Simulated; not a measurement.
Reactions of CH5BFN, SMILES `NBCF`.

Calculated with an electronic-structure code (gas phase, PBE0-D4/def2-TZVP geometries, no zero-point term in ΔE). CBS: MP2 limit from def2 TZ/QZ plus the TZ coupled-cluster correction, frozen cores. This one scheme is used for every species. Functionals use def2-TZVPP. B3LYP here is the variant with VWN-RPA as its local correlation; programs differ in this. Elements past krypton have def2 core potentials. For Br, Sn outer-core shells are correlated without core-valence functions, which leaves a few kJ/mol of doubt a bond. Scalar relativity is left out up to krypton. Each species was taken in one conformer, which may not be the lowest.

| reaction | B3LYP-D4 (eV) | r2SCAN-D4 (eV) | CCSD/CBS(def2) (eV) |
| --- | --- | --- | --- |
| `NBCF` + `[OH][AlH][OH]` → `[OH][AlH][O]CF` + `BN` | 0.44 | 0.46 | 0.51 |
| `NBCF` + HBr → `NBBr` + `CF` | -0.76 | -0.78 | -0.80 |
| `NBCF` + CH₃NH₂ → `CNBN` + `CF` | -0.94 | -0.92 | -0.92 |
| `NBCF` + `OCF` → `NBOCF` + `CF` | -1.11 | -1.09 | -1.10 |
| `NBCF` + `O[SiH2]F` → `NBO[SiH2]F` + `CF` | -1.18 | -1.14 | -1.17 |
| `NBCF` + `[OH][SnH3]` → `FC[O][SnH3]` + `BN` | 0.39 | 0.41 | 0.45 |
| `NBCF` + NH₃ → `NBCN` + H–F | 0.15 | 0.16 | 0.04 |
| `NBCF` + `N=CO` → `N=COBN` + `CF` | -1.00 | -0.95 | -1.00 |
| `NBCF` + HBr → `NBCBr` + H–F | -0.38 | -0.39 | -0.50 |

Q: Give the CCSD(T)/CBS values in the same order. (Best estimate.)

A: The calculation gave: 0.51, -0.80, -0.91, -1.09, -1.15, 0.44, 0.03, -1.00, -0.53 eV.

Largest T1 diagnostic: 0.014, for `N=COBN`.

Wall times of runs on species here (2 to 11 atoms): PBE0-D4/def2-TZVPP single point (21 runs), 0.15 to 3.4 s each; r2SCAN-D4/def2-TZVPP single point (21 runs), 0.5 to 7 s each; PBE0-D4/def2-TZVP relaxation (21 runs), 0.76 to 65 s each; PBE0-D4/def2-TZVP vibrational analysis (19 runs), 1.2 s to 3 min each. They ran on 2 to 4 threads of various AMD EPYC, Arm Neoverse and Intel Xeon processors (where recorded). Some hosts were shared, and the program was a development build.
